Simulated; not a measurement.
**C2H4AlSi: where a starting geometry ends**

The starting geometry of this gas-phase doublet was optimised with GFN2-xTB.

| atom | x (Å) | y (Å) | z (Å) |
| --- | --- | --- | --- |
| C | -2.2775 | -0.8946 | 0.1883 |
| C | -1.2098 | -1.7475 | -0.4503 |
| Al | -1.8691 | -1.3425 | -2.3138 |
| Si | -3.4096 | -0.0919 | -0.9531 |
| H | -2.2820 | -0.8319 | 1.2693 |
| H | -1.2040 | -1.9217 | -3.6437 |
| H | -0.2013 | -1.4028 | -0.1770 |
| H | -1.2663 | -2.7900 | -0.1030 |

Question: Predict what becomes of its bonds when it is optimised with PBE0-D3(BJ)/def2-SVP.

Answer: A new bond forms, giving a structure given below by its coordinates. Contacts that close: C1–Al3 (2.57 → 2.13 Å).

The energy falls by 0.48 eV over 25 steps:

| step | E − E(last) (eV) |
| --- | --- |
| 1 | 0.476 |
| 4 | 0.349 |
| 6 | 0.348 |
| 9 | 0.346 |
| 12 | 0.332 |
| 14 | 0.240 |
| 17 | 0.047 |
| 20 | 0.001 |
| 22 | 0.000 |
| 25 | 0.000 |

Final geometry (Å):

| atom | x (Å) | y (Å) | z (Å) |
| --- | --- | --- | --- |
| C | -2.1742 | -0.8827 | -0.0591 |
| C | -1.2066 | -2.0003 | -0.2879 |
| Al | -1.8129 | -1.4449 | -2.0855 |
| Si | -3.8141 | -0.7947 | -0.8365 |
| H | -1.7935 | -0.0077 | 0.4961 |
| H | -1.1691 | -1.0556 | -3.4742 |
| H | -0.1843 | -1.8347 | 0.0766 |
| H | -1.5648 | -3.0023 | -0.0128 |

The end wasn't checked by frequencies. Open shells are spin-unrestricted. Run with an electronic-structure code, 2.9 min on 2 threads of Intel(R) Xeon(R) Processor @ 2.50GHz (Skylake/Cascade Lake), with other jobs on the host.
